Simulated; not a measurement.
Cost and result up the ladder for Ge(SiH3)Me3 (C₃H₁₂GeSi) (17 atoms). The state is a singlet with charge 0. Geometry: PBE0-D4/def2-SVP.

Cartesian coordinates in Å:
```
C 1.332 -0.993 1.119
C 0.750 1.842 -0.235
C 0.068 -0.850 -1.812
Ge 0.108 0.000 -0.047
Si -2.087 0.001 0.900
H -2.077 0.569 2.287
H -2.640 -1.390 0.980
H -3.031 0.822 0.076
H 2.344 -0.998 0.684
H 1.003 -2.035 1.239
H 1.387 -0.531 2.115
H 1.762 1.845 -0.668
H 0.792 2.347 0.742
H 0.090 2.423 -0.896
H -0.606 -0.312 -2.494
H -0.275 -1.893 -1.739
H 1.077 -0.850 -2.252
```

The program on 4 threads of Arm Neoverse V1 on a shared host. Times are rough, and most runs start from the orbitals of an earlier one. PBE0-D4/def2-TZVP serves as the yardstick here, not as an exact answer. Differences are given only for rows in sets of like size (and for xTB, whose basis is part of the method), since another set adds its own error. Binding counts from free atoms at the same level (C triplet, Ge triplet, Si triplet, H doublet; other spins of the atoms weren't run), without zero-point energy or a counterpoise term.

LC-ωPBE has ω = 0.4 bohr⁻¹. HSE06 is defined as in plane-wave codes, on full-range PBE exchange. Correlated methods freeze 17 core orbitals; core or outer-core shells of Ge are correlated, in sets that lack core-valence functions. The rows differ in basis, and correlated rows in double-zeta sets carry the largest basis error. Another isomer (singlet) lies 0.42 eV lower at PBE0-D4/def2-TZVP; other spin states weren't run for this one.

Correlated methods converge slowly with the basis, most of all in double-zeta sets.

```csv
level,functions,binding energy per atom (eV),difference from PBE0-D4/def2-TZVP (eV)
LC-ωPBE/def2-TZVP,250,3.58,-0.02
HSE06-D4/def2-TZVP,250,3.60,0.00
PBE-D4/def2-TZVP (with forces),250,3.62,0.02
MP2/def2-TZVP,250,3.49,-0.11
r2SCAN-D4/def2-TZVP,250,3.61,0.01
PBE0-D4/def2-SVP,152,3.61,–
HF/def2-TZVP,250,2.74,-0.86
PBE0-D4/def2-TZVP,250,3.60,0.00
PBE-D4/def2-SVP,152,3.63,–
CCSD(T)/def2-SVP,152,3.44,–
```

(1) Estimate how long each takes.

Answers

(1) PBE-D4/def2-SVP 1.6 s; PBE0-D4/def2-SVP 2.3 s; HF/def2-TZVP 3 s; PBE-D4/def2-TZVP (with forces) 3.5 s; LC-ωPBE/def2-TZVP 3.9 s; MP2/def2-TZVP 4.3 s; HSE06-D4/def2-TZVP 4.8 s; PBE0-D4/def2-TZVP 5.5 s; r2SCAN-D4/def2-TZVP 6 s; CCSD(T)/def2-SVP 31 s. On shared hardware such times vary by a factor of up to 3.
